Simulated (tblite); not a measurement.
C5H10O3Si.
Geometry (GFN2-xTB, Å), atoms numbered from 1 in this order:
```xyz
19
C5H10O3Si angstrom
C      0.7782   -1.2567    1.1150
O      0.0730   -0.0382    1.1641
C      0.0050    0.6521   -0.0606
O      1.2686    1.0434   -0.5359
C      1.9089    2.0274    0.2495
Si    -0.7703   -0.2889   -1.5434
C     -2.3096   -1.1818   -0.9379
C     -2.6797   -1.2038    0.2999
O     -2.9837   -1.2052    1.4193
H      0.8663   -1.5963    2.1452
H      0.2343   -2.0060    0.5278
H      1.7743   -1.1195    0.6834
H     -0.5912    1.5437    0.1922
H      2.8852    2.1980   -0.2001
H      1.3299    2.9583    0.2459
H      2.0286    1.6890    1.2829
H      0.1965   -1.2352   -2.1093
H     -1.1202    0.7164   -2.5529
H     -2.9042   -1.6876   -1.6748
```

Computed values, GFN2-xTB/tblite, gas phase, harmonic and unscaled. This tight-binding method is rough: wavenumbers can miss measured ones by several per cent, in bad cases by 10 to 20. Modes of hydrogen on silicon can be 10 to 20 % off. One conformer, not necessarily the lowest.

Harmonic wavenumbers (cm⁻¹): 27.2, 54.7, 71.7, 108.9, 127.0, 137.1, 154.3, 196.4, 217.9, 244.9, 321.4, 405.2, 433.5, 471.7, 512.3, 516.8, 537.6, 624.8, 664.7, 736.4, 782.1, 802.4, 955.6, 963.0, 1024.3, 1051.5, 1102.6, 1131.4, 1134.4, 1146.4, 1154.4, 1269.3, 1326.5, 1347.3, 1395.9, 1398.8, 1463.7, 1465.7, 1481.3, 1488.9, 2219.3, 2234.7, 2269.3, 2841.9, 2907.0, 2917.0, 2946.3, 2952.2, 3022.8, 3025.3, 3118.1.

A = 2156, B = 909.2, C = 748.1 MHz; mass 146.040 u (most abundant isotopes); point group C1, symmetry number 1.

What is the zero-point energy?

½Σν̃ = 30452 cm⁻¹ = 87.07 kcal/mol.

What is S at 200 K and 1 bar for an ideal gas of classical rigid rotors and harmonic oscillators?

Translation 38.89, rotation 28.58, vibration 27.95: S = 95.4 cal/(mol K).

And Cp and H(200 K) − H(0)?

Cp = 34.36 cal/(mol K), of which vibrations give 26.41 (their classical limit is 51 R = 101.3); H(200 K) − H(0) = 4.48 kcal/mol without the zero-point energy, 2.89 from vibrations.

How do the functions run with temperature in this model?

| T (K) | S (cal/(mol K)) | Cp (cal/(mol K)) | H − H(0) (kcal/mol) | G − H(0) (kcal/mol) | ln q(vib) |
| --- | --- | --- | --- | --- | --- |
| 150 | 86.3 | 29.1 | 2.89 | -10.06 | 4.94 |
| 250 | 103.6 | 39.4 | 6.32 | -19.59 | 8.58 |
| 298.15 | 111.0 | 44.1 | 8.34 | -24.75 | 10.23 |
| 400 | 125.3 | 53.4 | 13.31 | -36.80 | 13.57 |
| 600 | 149.8 | 67.5 | 25.49 | -64.37 | 19.64 |
| 900 | 180.0 | 81.4 | 47.99 | -114.00 | 27.77 |

q(vib) and H(0) count from the zero-point level.

Blend soft modes into free rotors: weight 1/[1 + (100 cm⁻¹/ν̃)⁴] for the oscillator and the rest for a rotor with moment μB/(μ + B), μ = h/(8π²ν), B = 10⁻⁴⁴ kg m². What vibrational entropy results?

25.36 cal/(mol K) in place of 27.95, which changes −T·S at 200 K by +0.52 kcal/mol.

Which modes carry the vibrational entropy at 200 K?

27.2 cm⁻¹: 5.23; 54.7 cm⁻¹: 3.85; 71.7 cm⁻¹: 3.32; 108.9 cm⁻¹: 2.52; 127.0 cm⁻¹: 2.23; 137.1 cm⁻¹: 2.09 cal/(mol K); the other 45 give 8.69 together.

What must be added to the electronic energy to get the Gibbs energy at 200 K and 1 bar?

ZPE + [H(200 K) − H(0)] − T·S = 87.07 + 4.48 − 19.09 = 72.46 kcal/mol.

Hindered rotation and anharmonicity are outside this model. Other conformers, if any are populated, would add a mixing term that is left out. The structure is chiral; the term R ln 2 for an equal mix with its mirror image is left out.

Time: 1.3 s of wall time. Hardware: Arm Neoverse N1, one thread, no GPU, shared host. This covers the Hessian and the dipole derivatives.
